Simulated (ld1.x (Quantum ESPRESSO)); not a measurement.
**Pseudopotential generation for polonium (Po): PAW, PBEsol, scalar-relativistic.**

```
Element                 : polonium (Po)
Generator               : ld1.x (Quantum ESPRESSO) 7.5
Type                    : PAW
Functional              : PBEsol
Relativity              : scalar-relativistic
Frozen core             : [Xe] 4f14 5d10
Valence charge          : 6
Reference configuration : 6s2 6p3.75 (charge +0.25)
Partial waves           : 6s (bound): rcut 1.80, rcutus 1.95 bohr; 6s channel at -1 Ry: rcut 1.80, rcutus 1.95 bohr; 6p (bound): rcut 1.55, rcutus 2.00 bohr; 6p channel at -0.15 Ry: rcut 1.55, rcutus 2.00 bohr
Local potential         : all-electron potential smoothed inside 2.00 bohr (lloc = -2)
Core correction         : Bessel-smoothed model core inside 1.05 bohr
Augmentation charge     : BESSEL, radius 1.25 bohr
```

All-electron outer shells of the reference configuration (PBEsol, scalar-relativistic, ld1.x):

```tsv
shell	level (eV)	outermost node (bohr)	outermost maximum (bohr)
5d	-35.21	0.50	0.99
6s	-18.89	0.96	1.79
6p	-7.40	1.11	2.30
```

Question: Does the generator finish with these settings?

Answer: No. ld1.x (Quantum ESPRESSO) 7.5 stopped with "new_paw_hamiltonian: negative rho": the spherical valence density built from the smooth waves and the augmentation charge turned negative at some radius.

Cost: the calculation behind this lasted 0.23 s of wall time on one thread (processor not recorded).
